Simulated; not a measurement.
# A geometry optimisation of C2H6AlF with B3LYP-D3(BJ)/def2-SVP

The starting geometry of this gas-phase singlet was optimised with GFN2-xTB.

```yaml
atoms:
  - { symbol: C, position_ang: [0.5293, -0.9347, -1.7380] }
  - { symbol: C, position_ang: [0.3883, -0.5503, -0.2535] }
  - { symbol: Al, position_ang: [0.2102, 1.4350, -0.0519] }
  - { symbol: F, position_ang: [-0.4244, 2.3727, -1.2520] }
  - { symbol: H, position_ang: [-0.2741, -0.4910, -2.3269] }
  - { symbol: H, position_ang: [0.6422, 2.2470, 1.1684] }
  - { symbol: H, position_ang: [-0.4852, -1.0749, 0.1585] }
  - { symbol: H, position_ang: [0.4920, -2.0157, -1.8743] }
  - { symbol: H, position_ang: [1.2434, -0.9373, 0.3123] }
  - { symbol: H, position_ang: [1.4736, -0.5717, -2.1419] }
```

Predict what it relaxes into with B3LYP-D3(BJ)/def2-SVP.

It keeps its bonds.

The energy falls by 0.11 eV over 16 steps:

| step | E − E(last) (eV) |
| --- | --- |
| 1 | 0.106 |
| 3 | 0.008 |
| 4 | 0.007 |
| 6 | 0.004 |
| 8 | 0.002 |
| 9 | 0.001 |
| 11 | 0.000 |
| 13 | 0.000 |
| 14 | 0.000 |
| 16 | 0.000 |

Final geometry (Å):

```
atom    x (Å)    y (Å)    z (Å)
   C   0.4542  -0.9749  -1.7631
   C   0.4421  -0.4856  -0.3065
  Al   0.2371   1.4350  -0.0129
   F   0.0864   2.4443  -1.3389
   H  -0.4787  -0.7132  -2.2882
   H   0.1991   2.1456   1.3983
   H  -0.3642  -0.9864   0.2652
   H   0.5720  -2.0696  -1.8309
   H   1.3691  -0.7947   0.2155
   H   1.2780  -0.5213  -2.3378
```

Frequencies at the end are all real (lowest 42 cm⁻¹). Run with an electronic-structure code, 73 s on 2 threads of Intel(R) Xeon(R) Processor @ 2.50GHz (Skylake/Cascade Lake) (shared host).
